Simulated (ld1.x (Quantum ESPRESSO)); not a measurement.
## Plane-wave convergence, TM potential for Fr (Z = 87)

francium, norm-conserving Troullier–Martins (Kleinman–Bylander form), made with ld1.x (Quantum ESPRESSO) 7.5 (PBE, scalar-relativistic). Core [Rn], reference 6d0 7s0.5 7p0.5. Waves: 7s (bound): rc 4.15 bohr; 7p (bound): rc 4.20 bohr; 6d (bound, empty): rc 4.20 bohr. Local part: all-electron potential smoothed inside 3.20 bohr (lloc = -1). Core correction: Bessel-smoothed model core inside 3.85 bohr.

The pseudo-atom Hamiltonian at the reference potential is diagonalised in spherical Bessel functions j_l(qr) that vanish at 20 bohr, with q² up to the cutoff. All-electron valence levels (Ry): 7s -0.1896, 7p -0.0715, 6d -0.0471.

Q: How do the lowest levels (Ry) of each channel move with the cutoff, and are there ghosts?

A:

```tsv
cutoff (Ry)	s #1	s #2	p #1	p #2	d #1	f #1	f #2	Σ f·Δε (mRy)
8	-1.4536	-0.1896	-0.2168	-0.0702	-0.0466	0.0546	0.1665	0.3
10	-1.4635	-0.1896	-0.2363	-0.0704	-0.0466	0.0546	0.1665	0.2
12	-1.4660	-0.1896	-0.2445	-0.0706	-0.0466	0.0546	0.1664	0.1
400	-1.4670	-0.1896	-0.2505	-0.0708	-0.0466	0.0546	0.1664	0.0
```

Result: ghost states, extra bound levels that the all-electron valence spectrum of the same l lacks: s at -20.0 eV, p at -3.4 eV (a true bound ghost makes a file unfit for plane-wave use); 10 mRy is reached at 6 Ry and 1 mRy at 8 Ry.

The calculation behind this took 1.6 s on one thread (processor not recorded).
